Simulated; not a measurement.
Reactions of C₂H₃NOSe (`[SeH]C1=NCO1`).

Gas-phase electronic energies from the program, PBE0-D4/def2-TZVP geometries. CCSD(T)/CBS is the MP2 limit (def2-TZVPP, def2-QZVPP) plus CCSD(T) − MP2 in def2-TZVPP, frozen cores. This one scheme is used for every species. DFT in def2-TZVPP. For Se outer-core shells are correlated without core-valence functions, which leaves a few kJ/mol of doubt a bond. Scalar relativity is left out up to krypton. Each species was taken in one conformer, which may not be the lowest. Close contacts that the SMILES don't draw, and that count in the energies: Se···Al 2.75 Å in `[AlH2][BH]C[SeH]`.

```json
{"reaction": "`[SeH]C1=NCO1` + `[CH3][Zn][F]` → `[F][Zn][CH2][SeH]` + `C1=NCO1`", "MP2/CBS(def2) (kcal/mol)": "6.2", "ωB97X-V (kcal/mol)": "5.7"}
{"reaction": "`[SeH]C1=NCO1` + `C=O` → `O=C[SeH]` + `C1=NCO1`", "MP2/CBS(def2) (kcal/mol)": "-6.9", "ωB97X-V (kcal/mol)": "-7.5"}
{"reaction": "`[SeH]C1=NCO1` + `CO[SiH2]F` → `CO[SiH](F)[SeH]` + `C1=NCO1`", "MP2/CBS(def2) (kcal/mol)": "-23.1", "ωB97X-V (kcal/mol)": "-22.5"}
{"reaction": "`[SeH]C1=NCO1` + `N[SiH2]F` → `N[SiH](F)[SeH]` + `C1=NCO1`", "MP2/CBS(def2) (kcal/mol)": "-22.6", "ωB97X-V (kcal/mol)": "-22.0"}
{"reaction": "`[SeH]C1=NCO1` + `C[BH][AlH2]` → `[AlH2][BH]C[SeH]` + `C1=NCO1`", "MP2/CBS(def2) (kcal/mol)": "-2.4", "ωB97X-V (kcal/mol)": "-1.9"}
```

(1) Give the CCSD(T)/CBS values in the same order. (An estimate is asked.)

Largest T1 diagnostic: 0.016, for `[CH3][Zn][F]`.

## Answers

(1) Computed: 4.9, -7.5, -23.6, -23.1, -3.3 kcal/mol.

Wall-clock times of runs on species here (4 to 10 atoms): PBE0-D4/def2-TZVPP single point (12 runs), 0.35 to 3.1 s each on 2 to 4 threads; CCSD(T)/def2-QZVPP single point, 7 s on 2 threads; PBE0-D4/def2-TZVP relaxation (12 runs), 4.1 to 42 s each on 2 to 4 threads; CCSD(T)/def2-TZVPP single point (10 runs), 1 s to 2.3 min each on 2 to 4 threads. They ran on various AMD EPYC, Arm Neoverse and Intel Xeon processors (where recorded). Some hosts were shared, and the program was a development build.
